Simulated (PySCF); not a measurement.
H4BN, charge -1, doublet, at a GFN2-xTB geometry (a state made from the parent by changing its charge; the spin is typed, not shown lowest) (in this run its highest filled SCF level lies above zero, so its values depend strongly on the basis, on diffuse functions most of all); CAMB3LYP/6-31G, TDA run with PySCF.

This input is right and runs as meant.

The PySCF input:
```python
from pyscf import gto, scf, dft, tdscf

mol = gto.M(
    atom='''
B    -0.857398    0.115055   -0.154719
N     0.698026   -0.114895   -0.100695
H    -1.471204   -0.938812    0.117819
H    -1.247129    1.063924    0.598994
H     1.151788    0.787058    0.048282
H     0.967354   -0.683176    0.713364
''',
    basis='6-31g',
    charge=-1,
    spin=1,
    verbose=4,
)

mf = dft.UKS(mol)
mf.xc = 'camb3lyp'
mf.kernel()
td = mf.TDA()
td.nstates = 5
td.kernel()
td.analyze()
```

It converges to -81.86045 Eh.

Edit:
```diff
 td = mf.TDA()
-td.nstates = 5
+td.nstate = 5
 td.kernel()
```

Predict the outcome of the edited job.

td.nstate is no attribute, so the default of three states ran. The run ends without an error and gives excitation energies of 3.54, 5.40, 5.58 eV, where the correct input gives 3.54, 5.40, 5.58, 6.00, 6.55 eV.

Edit:
```diff
 mf.kernel()
-td = mf.TDA()
+td = mf.TDDFT_TDA()
 td.nstates = 5
```

What does the program do after this edit?

The class name is misspelt. The run stops with an error: `AttributeError: 'UKS' object has no attribute 'TDDFT_TDA'`.

Edit:
```diff
 td.nstates = 5
+td.max_cycle = 1
 td.kernel()
```

Predict the outcome of the edited job.

td.max_cycle is too small. The run doesn't converge: `TD-SCF states [0, 1, 2, 3, 4] not converged.`.
